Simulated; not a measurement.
Results of a calculation; reference values are marked as such.
Species: At69+. Configuration: [Ne] 3s2 3p4 (the NIST ground configuration). Code: a radial shooting solver on a logarithmic mesh with Libxc functionals. Model: non-relativistic Kohn-Sham, LB94 model potential, spin-polarised, spherical densities, point nucleus; open shells are filled with parallel spins first (spin-orbit coupling, left out, can overturn this in heavy ions); relativity is left out, which matters for an element this heavy.

Normalised radial functions P(r) = r R(r), r in bohr:

| r | 2s down | 2p up | 3p down |
|---|---|---|---|
| 0.001952 | 0.8660 | 0.0438 | 0.0244 |
| 0.002183 | 0.9490 | 0.0543 | 0.0302 |
| 0.002422 | 1.0307 | 0.0662 | 0.0369 |
| 0.002709 | 1.1234 | 0.0818 | 0.0456 |
| 0.00303 | 1.2206 | 0.1010 | 0.0562 |
| 0.003362 | 1.3139 | 0.1226 | 0.0682 |
| 0.003761 | 1.4165 | 0.1508 | 0.0839 |
| 0.004173 | 1.5126 | 0.1825 | 0.1015 |
| 0.004668 | 1.6147 | 0.2236 | 0.1243 |
| 0.005179 | 1.7061 | 0.2694 | 0.1497 |
| 0.005793 | 1.7977 | 0.3284 | 0.1824 |
| 0.006479 | 1.8783 | 0.3991 | 0.2215 |
| 0.00719 | 1.9391 | 0.4769 | 0.2644 |
| 0.008042 | 1.9844 | 0.5756 | 0.3187 |
| 0.008923 | 2.0024 | 0.6829 | 0.3776 |
| 0.009981 | 1.9892 | 0.8172 | 0.4510 |
| 0.01107 | 1.9406 | 0.9610 | 0.5291 |
| 0.01239 | 1.8417 | 1.1379 | 0.6246 |
| 0.01385 | 1.6874 | 1.3388 | 0.7319 |
| 0.01537 | 1.4886 | 1.5470 | 0.8417 |
| 0.0172 | 1.2096 | 1.7937 | 0.9696 |
| 0.01908 | 0.8876 | 2.0417 | 1.0951 |
| 0.02134 | 0.4732 | 2.3252 | 1.2337 |
| 0.02368 | 0.0292 | 2.5981 | 1.3608 |
| 0.02649 | -0.5040 | 2.8942 | 1.4884 |
| 0.02963 | -1.0793 | 3.1811 | 1.5965 |
| 0.03287 | -1.6323 | 3.4270 | 1.6689 |
| 0.03677 | -2.2223 | 3.6546 | 1.7032 |
| 0.0408 | -2.7370 | 3.8165 | 1.6815 |
| 0.04563 | -3.2224 | 3.9215 | 1.5858 |
| 0.05063 | -3.5787 | 3.9414 | 1.4180 |
| 0.05664 | -3.8310 | 3.8686 | 1.1428 |
| 0.06335 | -3.9245 | 3.6930 | 0.7665 |
| 0.07029 | -3.8596 | 3.4404 | 0.3316 |
| 0.07862 | -3.6311 | 3.0833 | -0.2119 |
| 0.08724 | -3.2906 | 2.6910 | -0.7600 |
| 0.09758 | -2.8211 | 2.2305 | -1.3563 |
| 0.1083 | -2.3312 | 1.7960 | -1.8708 |
| 0.1211 | -1.7953 | 1.3522 | -2.3305 |
| 0.1355 | -1.2983 | 0.9605 | -2.6435 |
| 0.1503 | -0.9034 | 0.6599 | -2.7719 |
| 0.1681 | -0.5683 | 0.4109 | -2.7232 |
| 0.1865 | -0.3429 | 0.2464 | -2.5164 |
| 0.2086 | -0.1821 | 0.1303 | -2.1577 |
| 0.2315 | -0.0923 | 0.0660 | -1.7495 |
| 0.259 | -0.0398 | 0.0285 | -1.2924 |
| 0.2896 | -0.0151 | 0.0109 | -0.8756 |
| 0.3214 | -0.0054 | 0.0039 | -0.5605 |
| 0.3595 | -0.0015 | 0.0011 | -0.3136 |
| 0.3989 | -0.0004 | 0.0003 | -0.1652 |
| 0.4461 | -0.0001 | 0.0001 | -0.0733 |
| 0.495 | 0.0000 | 0.0000 | -0.0304 |
| 0.5537 | 0.0000 | 0.0000 | -0.0102 |

2s down: eigenvalue -20139 eV, 1 radial node at r = 0.0238 bohr, <r> = 0.0738 bohr, 90 % of the charge inside 0.113 bohr. 2p up: eigenvalue -19695.8 eV, 0 radial nodes, <r> = 0.0623 bohr, 90 % of the charge inside 0.100 bohr. 3p down: eigenvalue -8130.5 eV, 1 radial node at r = 0.0754 bohr, <r> = 0.163 bohr, 90 % of the charge inside 0.241 bohr.

Run time: the calculation behind this needed 0.15 s on one thread (processor not recorded).
